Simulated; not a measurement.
The numbers below are computed, except where a source is named.
How relativity changes the ionisation of the francium ion Fr81+ ([He] 2s2 2p2) to Fr82+ ([He] 2s2 2p1). Spin-unpolarised spherical Kohn-Sham, PBE, point nucleus unless stated (finite: rms radius 5.6951 fm), a radial shooting solver on a logarithmic mesh with Libxc functionals. A level marked "c x" has the speed of light scaled by that factor and shares open shells by 2j + 1; other Dirac levels either fill j = l - 1/2 first or share by 2j + 1.

| level | E(Fr81+) (hartree) | E(Fr82+) (hartree) | IE (eV) | HOMO | <r> HOMO (bohr) |
|---|---|---|---|---|---|
| non-rel. | -11070.3652 | -10204.7681 | 23554 | 2p | 0.05935 |
| scalar-rel. | -12417.4643 | -11504.0035 | 24857 | 2p | 0.05497 |
| scalar-rel., finite nucleus | -12407.5763 | -11494.0984 | 24857 | 2p | 0.05497 |
| Dirac, 2j+1 shares | -12436.2996 | -11513.4956 | 25111 | 2p3/2 | 0.05719 |
| Dirac, low j first | -12590.6776 | -11591.6902 | 27184 | 2p1/2 | 0.04836 |
| Dirac, 2j+1 shares, finite nucleus | -12426.3679 | -11503.5686 | 25111 | 2p3/2 | 0.05719 |
| Dirac, c x 1.25 | -11863.7644 | -10964.3487 | 24474 | 2p3/2 | 0.05797 |
| Dirac, c x 2 | -11353.4946 | -10475.6230 | 23888 | 2p3/2 | 0.05881 |
| Dirac, c x 3 | -11192.5611 | -10321.6367 | 23699 | 2p3/2 | 0.05911 |

NIST Atomic Spectra Database: 27060 eV (theoretical). The relativistic part of the total energy of Fr81+ is -1356 hartree (Dirac, 2j+1 shares, finite nucleus), 12 % of the non-relativistic value. Spin polarisation and multiplet splitting of open shells are left out at every level.

Beside tabulated values, note that relativity, absent from the non-relativistic runs, is large for the heavy elements, and spin-unpolarised runs miss the spin-polarisation part of the exchange energy of open shells, and scalar-relativistic runs lack spin-orbit coupling.

Timing: 18 timed runs behind this needed 0.02 to 0.04 s of wall time each (median 0.03 s), on one thread (processor not recorded).
